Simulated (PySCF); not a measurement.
One of the candidates below gave these computed data.

All candidates are C6H7P.

| technique | computed result |
| --- | --- |
| Rotational structure | rotational constants A, B, C: 5.047, 1.776, 1.324 GHz [GFN2-xTB] |
| 1H NMR | chemical shifts (computed TMS as zero) by class: 9.20 (2 H), 8.08 (2 H), 2.65 (3 H) ppm [GIAO PBE0/pcSseg-1] |
| NMR, other nuclei | isotropic shieldings of nuclei other than C and H, by class: 105 (1 P) ppm [GIAO PBE0/pcSseg-1] |
| UV, first state | lowest singlet excitation: 4.82 eV (257 nm, f = 0.009) [TDDFT PBE0/def2-SVPD] |
| Dipole | 2.19 D [PBE0/def2-SVPD] |
| Triplet | lowest triplet excitation (Tamm–Dancoff): 3.17 eV [TDA PBE0/def2-SVPD] |
| Polarisability | 93.6 au [PBE0/def2-SVPD] |
| 13C NMR | chemical shifts (computed TMS as zero) by class: 165.8 (2 C), 144.1 (1 C), 139.8 (2 C), 26.6 (1 C) ppm [GIAO PBE0/pcSseg-1] |

The electronic properties come from PySCF, for the isolated species, density fitting. Levels stand in brackets. Geometry: GFN2-xTB; no solvent, vibrations or thermal averaging. NMR classes are plain means over equivalent atoms (diastereotopic ones count apart unless rotation or inversion swaps them), as if these changed places fast.

Question: Which candidate is it?
A. `Cc1ccpcc1`
B. `P#CC1=CCCC1`
C. `C#CP(C)C#CC`
D. `Pc1ccccc1`

Answer: A. It is `Cc1ccpcc1`. Numbering: `[CH3:1][c:2]1[cH:3][cH:4][p:5][cH:6][cH:7]1`. 6 carbons fall into 4 classes; from least to most shielded: aromatic CH carbon [C4/C6] (165.8 ppm, 2 C), substituted aromatic carbon [C2] (144.1 ppm), aromatic CH carbon [C3/C7] (139.8 ppm, 2 C), benzylic-type carbon [C1] (26.6 ppm). Hydrogen classes from least to most shielded: 2 H on 2 aromatic CH carbons, C4/C6 (9.20 ppm), 2 H on 2 aromatic CH carbons, C3/C7 (8.08 ppm), 3 H on a benzylic-type carbon, C1 (2.65 ppm, a mean of values up to 0.7 ppm apart in this geometry). The other shieldings belong to: 105 ppm, phosphorus bonded to 2 C [P5]. By its constants the optimised geometry is an asymmetric top.

The others, at the same levels:
- `Pc1ccccc1` fails: its computed 13C shifts are 138.7 (1 C), 136.5 (2 C), 133.8 (2 C), 131.9 (1 C) ppm, 1H shifts are 7.64 (2 H), 7.53 (2 H), 7.42 (1 H), 4.02 (2 H) ppm and rotational constant A is 5.541 GHz (against 5.047 GHz).
- `P#CC1=CCCC1` fails: it has 6 carbon classes against 4; its computed 13C shifts are 171.4 (1 C), 157.7 (1 C), 138.1 (1 C), 42.2 (1 C), 38.7 (1 C), 27.1 (1 C) ppm, 1H shifts are 6.75 (1 H), 2.70 (2 H), 2.68 (2 H), 1.98 (2 H) ppm and rotational constant A is 7.296 GHz (against 5.047 GHz).
- `C#CP(C)C#CC` fails: it has 6 carbon classes against 4; its computed 13C shifts are 109.4 (1 C), 98.9 (1 C), 88.4 (1 C), 81.9 (1 C), 20.0 (1 C), 6.2 (1 C) ppm, 1H shifts are 2.35 (1 H), 2.14 (3 H), 1.56 (3 H) ppm and lowest singlet excitation is 5.09 eV (244 nm, f = 0.021) (against 4.82 eV).

Each candidate is one conformer, not necessarily the lowest. Dipoles, sizes and rotational constants follow the conformer. The torsions of the flexible species, by atom-mapped SMILES:
- `[PH2:1][c:2]1[cH:3][cH:4][cH:5][cH:6][cH:7]1`: H–P1–C2–C3 138°, H–P1–C2–C3 45°

The conformers of `P#CC1=CCCC1` aren't listed.

Timing: 8 timed runs behind this (inputs of 14 atoms) needed 13 to 68 s of wall time each (median 35 s), on one thread of various Arm Neoverse and Intel Xeon processors (where recorded). Of these: PBE0/pcSseg-1 NMR shielding (4 runs), 13 to 43 s each; TDDFT PBE0/def2-SVPD (2 runs), 37 to 68 s each. Each time covers all that its run computed. Some hosts were shared, so the times are rough.
